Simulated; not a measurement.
CH₂InNO⁺, that is InH2(NCO) with one electron fewer. The state is a doublet with charge 1. Geometry PBE0-D4/def2-SVP, that of the neutral singlet; atoms count from 1.

```xyz
6

In    0.4901    0.7263    1.0950
H    -0.4928    2.0790    1.4556
H     1.9251    0.0556    1.7402
N    -0.2254   -0.3537   -0.4894
C    -0.6439   -0.9566   -1.4372
O    -1.0532   -1.5506   -2.3643
```

In the def2 sets In takes a core potential; there is no spin–orbit coupling.

Question: Estimate the Mulliken populations from the PBE0/def2-TZVP orbitals of the program.

Answer: 
```json
{"atom": "In1", "charge (e)": "0.62", "spin (α − β)": "-0.02"}
{"atom": "H2", "charge (e)": "0.09", "spin (α − β)": "0.12"}
{"atom": "H3", "charge (e)": "0.09", "spin (α − β)": "0.12"}
{"atom": "N4", "charge (e)": "-0.20", "spin (α − β)": "0.53"}
{"atom": "C5", "charge (e)": "0.42", "spin (α − β)": "-0.12"}
{"atom": "O6", "charge (e)": "-0.01", "spin (α − β)": "0.37"}
```
Mulliken values depend strongly on the basis.

Question: Where does the spin sit?

Answer: Summed by element: In -0.02, H 0.24, N 0.53, C -0.12, O 0.37, of 1 unpaired in all. Largest on single atoms: N4 0.53, O6 0.37, H2 0.12.

Question: And the Mayer bond orders between heavy atoms (over 0.3)?

Answer: In1–N4 0.75 (2.05 Å); N4–C5 1.85 (1.20 Å); C5–O6 2.08 (1.17 Å).
